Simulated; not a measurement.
Values are calculated unless marked as measured or tabulated.
All-electron atom: Ra2.75+ in [Hg] 7s(up 0.5, down 0.5) 6p(up 2.25, down 2) (fractional occupations, a model configuration). Code: a radial shooting solver on a logarithmic mesh with Libxc functionals. Model: scalar-relativistic Kohn-Sham, BLYP, spin-polarised, spherical densities, finite nucleus; Fermi nuclear charge, rms radius 5.7211 fm.

Normalised radial functions P(r) = r R(r), r in bohr:

r          5d down    7s up  7s down
0.0006707   0.0000   0.0192   0.0192
0.0009162   0.0000   0.0238   0.0238
0.001252    0.0000   0.0292   0.0291
0.00171     0.0001   0.0353   0.0352
0.002336    0.0002   0.0417   0.0416
0.003192    0.0004   0.0479   0.0478
0.004395    0.0010   0.0528   0.0526
0.006005    0.0022   0.0540   0.0539
0.008203    0.0050   0.0491   0.0489
0.01121     0.0110   0.0348   0.0347
0.01531     0.0238   0.0088   0.0088
0.02108     0.0505  -0.0283  -0.0282
0.0288      0.0994  -0.0651  -0.0649
0.03935     0.1808  -0.0820  -0.0817
0.05376     0.2943  -0.0542  -0.0541
0.07344     0.4058   0.0233   0.0232
0.1003      0.4260   0.1035   0.1032
0.1382      0.2282   0.0926   0.0924
0.1888     -0.1915  -0.0426  -0.0425
0.2579     -0.5807  -0.1597  -0.1593
0.3523     -0.5205  -0.0636  -0.0635
0.4813      0.1124   0.1721   0.1716
0.6576      0.8739   0.2039   0.2033
0.9055      1.1612  -0.1027  -0.1024
1.237       0.8617  -0.3595  -0.3584
1.69        0.3993  -0.1810  -0.1805
2.309       0.1111   0.3183   0.3169
3.154       0.0165   0.6388   0.6379
4.309       0.0011   0.5152   0.5162
5.934       0.0000   0.1998   0.2008
8.107       0.0000   0.0349   0.0352
11.08       0.0000   0.0022   0.0022

5d down: eigenvalue -94.625 eV, 2 radial nodes at r = 0.166, 0.461 bohr, <r> = 0.992 bohr, 90 % of the charge inside 1.45 bohr. 7s up: eigenvalue -19.637 eV, 6 radial nodes at r = 0.0166, 0.0678, 0.174, 0.384, 0.830, 1.91 bohr, <r> = 3.56 bohr, 90 % of the charge inside 5.00 bohr. 7s down: eigenvalue -19.598 eV, 6 radial nodes at r = 0.0166, 0.0678, 0.174, 0.384, 0.830, 1.91 bohr, <r> = 3.57 bohr, 90 % of the charge inside 5.01 bohr.

The run behind this took 0.43 s of wall time on one thread (processor not recorded).
